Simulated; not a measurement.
Cartesian coordinates (Å):
```xyz
10

O      0.0844     0.1727    -1.1881
Al    -1.4045    -0.2195    -0.1319
O     -0.0838    -0.1758     1.1872
Al     1.4048     0.2189     0.1314
H      0.0767     0.7040    -1.9910
H     -2.3773     1.0277    -0.1101
H     -1.9391    -1.6992    -0.2945
H     -0.0771    -0.7040     1.9921
H      1.9345     1.7006     0.2928
H      2.3812    -1.0254     0.1121
```
Charge 0, spin multiplicity 1.

The numbers are results of frozen-core CCSD(T)/def2-TZVPP // CAM-B3LYP-D3(BJ)/def2-SVP, not measurements.

```yaml
HF energy: -637.31537 Ha
MP2 correlation energy: -0.66630 Ha
```

**Question.** Estimate the CCSD correlation energy, the (T) correction, the total energy and the T1 diagnostic.

**Answer.** 
```yaml
CCSD correlation energy: -0.70129 Ha
"(T) correction": -0.02109 Ha
CCSD(T) total energy: -638.03775 Ha
T1 diagnostic: 0.010
```
